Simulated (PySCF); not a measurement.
Highest orbital energy against ionisation energy along the noble gases

Calculated with PySCF 2.14, no spin-orbit coupling. Each cell gives −ε(HOMO) / ΔSCF in eV; NIST values include spin-orbit coupling, (s) semi-empirical, (t) theoretical.

| species | UHF | LDA | PBE | PBE0 | r2SCAN | NIST (lowest levels) |
| --- | --- | --- | --- | --- | --- | --- |
| Ne²⁺ (aug-cc-pVQZ with one added diffuse shell each of s, p, d, f, g type, non-relativistic) | 64.134 / 61.838 | 52.164 / 63.649 | 52.561 / 63.889 | 55.761 / 63.740 | 53.417 / 63.625 | 63.423 |
| Ar²⁺ (aug-cc-pV(Q+d)Z with one added diffuse shell each of s, p, d, f, g type, non-relativistic) | 40.448 / 39.401 | 34.122 / 40.861 | 34.172 / 40.730 | 36.026 / 40.729 | 34.616 / 40.702 | 40.735 ± 0.012 (s) |
| Kr²⁺ (aug-cc-pVQZ-PP with one added diffuse shell each of s, p, d, f, g type with ECP10MDF, ECP) | 35.154 / 34.334 | 29.909 / 35.729 | 29.801 / 35.432 | 31.418 / 35.474 | 30.285 / 35.577 | 35.838 ± 0.02 |
| Xe²⁺ (aug-cc-pVQZ-PP with one added diffuse shell each of s, p, d, f, g type with ECP28MDF, ECP) | 30.052 / 29.370 | 25.893 / 30.820 | 25.719 / 30.478 | 27.074 / 30.501 | 26.071 / 30.523 | 31.05 ± 0.04 (s) |
| Rn²⁺ (aug-cc-pVQZ-PP with one added diffuse shell each of s, p, d, f, g type with ECP60MDF, ECP) | 28.157 / 27.526 | 24.402 / 29.039 | 24.178 / 28.667 | 25.441 / 28.673 | 24.461 / 28.604 | 29.4 ± 1 (s) |

Problem. How far is −ε(HOMO) from ΔSCF on average for each method, and why?

Solution. UHF 1.10 eV; LDA -6.72 eV; PBE -6.55 eV; PBE0 -4.68 eV; r2SCAN -6.04 eV. Hartree-Fock orbital energies lack relaxation and so exceed the ΔSCF value; semilocal functionals have convex E(N) from self-interaction, so their HOMO lies far too high; exact exchange moves hybrids part of the way back.
